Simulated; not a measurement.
Calculated with an electronic-structure code (gas phase, PBE0-D4/def2-TZVP geometries, no zero-point term in ΔE). CBS: MP2 limit from def2 TZ/QZ plus the TZ coupled-cluster correction, frozen cores. Functionals use def2-TZVPP. One conformer a species, not always the lowest.

Consider the formal exchange of groups at a C–C bond: `CCC(N)CN` + `BN=C` → `BN=CC` + `CC(N)CN`.

`CCC(N)CN`:

Cartesian coordinates in Å:
```
C -0.731 2.086 0.967
C -0.082 0.719 1.083
C -0.153 -0.102 -0.197
N 0.580 0.578 -1.254
C 0.305 -1.541 0.062
N 0.274 -2.449 -1.068
H -0.618 2.659 1.891
H -0.287 2.656 0.150
H -1.801 1.994 0.763
H 0.974 0.830 1.363
H -0.550 0.148 1.892
H -1.204 -0.140 -0.522
H 0.475 0.097 -2.139
H 1.571 0.601 -1.036
H 1.332 -1.516 0.447
H -0.310 -1.972 0.860
H -0.661 -2.517 -1.453
H 0.884 -2.129 -1.809
```

`BN=C`:

```xyz
7

B     0.250   -0.623    1.116
N    -0.009    0.023   -0.041
C    -0.247    0.617   -1.104
H     1.349   -1.060    1.296
H    -0.630   -0.736    1.920
H    -0.102    1.696   -1.200
H    -0.611    0.082   -1.987
```

`BN=CC`:

```xyz
10

B     1.573    1.137   -0.779
N     0.474    0.687   -0.134
C    -0.534    0.256    0.452
C    -1.017   -1.155    0.381
H     1.455    1.574   -1.889
H     2.633    1.088   -0.222
H    -1.127    0.942    1.070
H    -2.036   -1.182   -0.017
H    -0.365   -1.759   -0.248
H    -1.057   -1.588    1.385
```

`CC(N)CN`:

Cartesian coordinates in Å:
```
C 0.613 -1.079 -0.830
C 0.199 -0.418 0.470
N -1.211 -0.696 0.721
C 0.389 1.102 0.439
N -0.371 1.819 -0.565
H 1.658 -0.860 -1.064
H -0.012 -0.731 -1.656
H 0.507 -2.166 -0.769
H 0.852 -0.804 1.271
H -1.469 -0.416 1.660
H -1.405 -1.686 0.641
H 0.112 1.497 1.425
H 1.451 1.328 0.310
H 0.007 1.647 -1.487
H -1.322 1.463 -0.567
```

```json
{"level": "B2PLYP", "ΔE (eV)": "-0.33"}
{"level": "CAM-B3LYP", "ΔE (eV)": "-0.33"}
{"level": "MP2/def2-SVP", "ΔE (eV)": "-0.30"}
{"level": "MP2/def2-TZVPP", "ΔE (eV)": "-0.31"}
```

Task: What does CCSD(T)/CBS give? (An estimate is asked.)

Result: The calculation gave: -0.28 eV. The listed levels differ from it by -0.05, -0.05, -0.02, -0.03 eV.

Largest T1 diagnostic among the species: 0.016.

Leaving LDA and LC-ωPBE aside and taking each functional with its dispersion term where it has one, the values, not all of them listed here, spread over 0.03 eV, from r2SCANh-D4 to ωB97M-V.

CCSD(T)/CBS has its own doubt, a few kJ/mol and more with outer-core shells, so smaller differences from it don't rank the levels.

Wall times of runs on species here (7 to 18 atoms): PBE0-D4/def2-TZVPP single point (4 runs), 1.2 to 4 s each on 2 to 4 threads, plus one NVIDIA H100 GPU for one of the runs; r2SCANh-D4/def2-TZVPP single point (4 runs), 2.4 to 4.2 s each on 2 to 4 threads, plus one NVIDIA H100 GPU for one of the runs; wB97M-V/def2-TZVPP single point (4 runs), 5.5 to 9 s each on 2 to 4 threads, plus one NVIDIA H100 GPU for one of the runs; PBE0-D4/def2-TZVP vibrational analysis (3 runs), 40 s to 2 min each on 2 to 4 threads. They ran on various AMD EPYC, Arm Neoverse and Intel Xeon processors. The hosts and some GPUs were shared, and the program was a development build.
